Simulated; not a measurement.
Consider the substitution at a C–Si bond: `OCC[SiH3]` + `O=CO` → `O=COCCO` + SiH₄.

Program: an electronic-structure code. Geometries: PBE0-D4/def2-TZVP. ΔE: electronic, gas phase. CCSD(T)/CBS adds triple-zeta CCSD(T) − MP2 to the extrapolated MP2 energy (def2 sets, frozen cores). This one scheme is used for every species. DFT in def2-TZVPP. HSE06 is defined as in plane-wave codes. One conformer a species, not always the lowest.

Q: Is it downhill or uphill in electronic energy at CCSD(T)/CBS, and by how much? (Best estimate.)

A: The calculation gave: Uphill: ΔE = +60.7 kJ/mol.

Q: What do these levels give: LDA (SPW92), PBE-D4, HSE06-D4, PBE, revPBE, r2SCANh, r2SCAN0, CAM-B3LYP, RPA@PBE/def2-TZVPP, HF/def2-SVP, CCSD/def2-SVP, CCSD(T)/def2-TZVPP? (Best estimate.)

A: Computed: LDA (SPW92) 55.3, PBE-D4 61.2, HSE06-D4 62.6, PBE 60.8, revPBE 62.8, r2SCANh 59.4, r2SCAN0 60.5, CAM-B3LYP 52.1, RPA@PBE/def2-TZVPP 49.6, HF/def2-SVP 37.2, CCSD/def2-SVP 41.4, CCSD(T)/def2-TZVPP 56.5 kJ/mol.

Q: What do rigid-rotor, harmonic-oscillator terms from PBE0-D4/def2-TZVP frequencies (298.15 K, 1 bar) make of the CCSD(T)/CBS value? (Estimate.)

A: The calculation gave: ΔZPE = -5.1 kJ/mol, ΔH = +55.7 kJ/mol, ΔS = -30 J/(mol·K), ΔG = +64.5 kJ/mol. Modes under 50 cm⁻¹ make the entropy rough.

Largest T1 diagnostic among the species: 0.016.

At CCSD(T), def2-SVP lies −20.3 kJ/mol from the extrapolated value and def2-TZVPP −4.2 kJ/mol. In def2-TZVPP, CCSD(T) changes the Hartree–Fock value by +9.2 kJ/mol (the triples alone add −0.2 kJ/mol) and MP2 changes it by +16.3 kJ/mol.

Wall times of runs on species here (5 to 12 atoms): PBE-D4/def2-TZVPP single point (4 runs), 0.6 to 3 s each; CCSD(T)/def2-SVP single point (4 runs), 0.15 to 11 s each; PBE0-D4/def2-TZVP relaxation (4 runs), 2 to 53 s each; PBE0-D4/def2-TZVP vibrational analysis (4 runs), 9 s to 3.1 min each. They ran on 2 to 4 threads of various AMD EPYC and Arm Neoverse processors (where recorded). Some hosts were shared, so the times are rough. The program was a development build.
